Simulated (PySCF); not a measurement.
## Worked example: the barrier

An elementary step of CH₄BClO, closed shell (CH₄BClO ([CH3][B]([OH])[Cl]) → CH₂BCl ([CH2][B][Cl]) + H₂O (still joined by a long B–O bond); bonds formed: O2–H4; bonds broken: C3–H4; bonds weakened to dative contacts: B1–O2). “Start” is the structure reached by relaxing down from the saddle towards the reactants; PBE0-D4/def2-TZVP structures. The saddle:

```xyz
8
angstrom
B 0.0567 0.4950 0.4394
O -0.3626 -0.8844 0.9991
C 0.3238 0.2658 -0.9623
H 0.2187 -1.0093 0.0115
Cl 0.3876 1.7237 1.6325
H -1.3116 -1.0690 1.0000
H 0.9930 0.8731 -1.5598
H -0.3056 -0.3949 -1.5605
```

PySCF 2.14 with density fitting (its default auxiliary sets; JK sets also for MP2 and CCSD(T)); basis: def2-TZVPP and def2-QZVPP; cores frozen in the correlated methods.

Energies in eV:

| quantity | saddle | start |
| --- | --- | --- |
| Hartree–Fock, triple zeta (X = 3) | -16306.90159 | -16311.27700 |
| Hartree–Fock, quadruple zeta (X = 4) | -16307.42116 | -16311.80294 |
| MP2 correlation, X = 3 | -19.86568 | -19.14890 |
| MP2 correlation, X = 4 | -21.44074 | -20.70847 |
| CCSD(T) correlation, X = 3 | -21.60788 | -20.95090 |

**Question.** Work out the barrier at the basis limit: extrapolate Hartree–Fock as E(X) = E∞ + A exp(−7.88 √X) and the MP2 correlation as E(X) = E∞ + B X^−2.97 (the exponents that Neese and Valeev fitted for def2-TZVPP and QZVPP), then add CCSD(T) − MP2 in triple zeta.

**Answer.** Each step is linear, so take the differences first (saddle − start): Hartree–Fock 4.37541 (X = 3) and 4.38178 (X = 4); MP2 correlation -0.71678 and -0.73227; CCSD(T) correlation -0.65698.
Two points give E∞ = E(4) + w [E(4) − E(3)], with w = 1/(exp(7.88 (2 − √3)) − 1) = 0.1377 for Hartree–Fock and w = 1/((4/3)^2.97 − 1) = 0.7407 for the correlation.
Hartree–Fock: 4.38178 + 0.1377 × 0.00637 = 4.3827 eV.
MP2 correlation: -0.73227 + 0.7407 × (-0.01549) = -0.7437 eV.
CCSD(T) − MP2: -0.65698 − (-0.71678) = 0.0598 eV.
Sum: 4.3827 + (-0.7437) + 0.0598 = 3.6988 eV, or 85.30 kcal/mol. Plain CCSD(T) in triple zeta gives 3.7184 eV, so the larger basis shifts the result by -0.0196 eV.

T1 diagnostic: at most 0.013.

Labels in which every atom is bracketed show which atoms are joined, not bond orders.

For scale, one of the runs: CCSD(T)/def2-TZVPP, 191 basis functions, launched by `OMP_NUM_THREADS=4 python run.py`. Time: 2.8 min of wall clock on 4 CPU threads of an INTEL XEON PLATINUM 8581C; the host was shared. Peak host memory: 2.2 GiB.

Hardware used for the timed runs behind this: 4 threads of Intel Xeon Platinum 8581C. The machines were shared with other jobs.
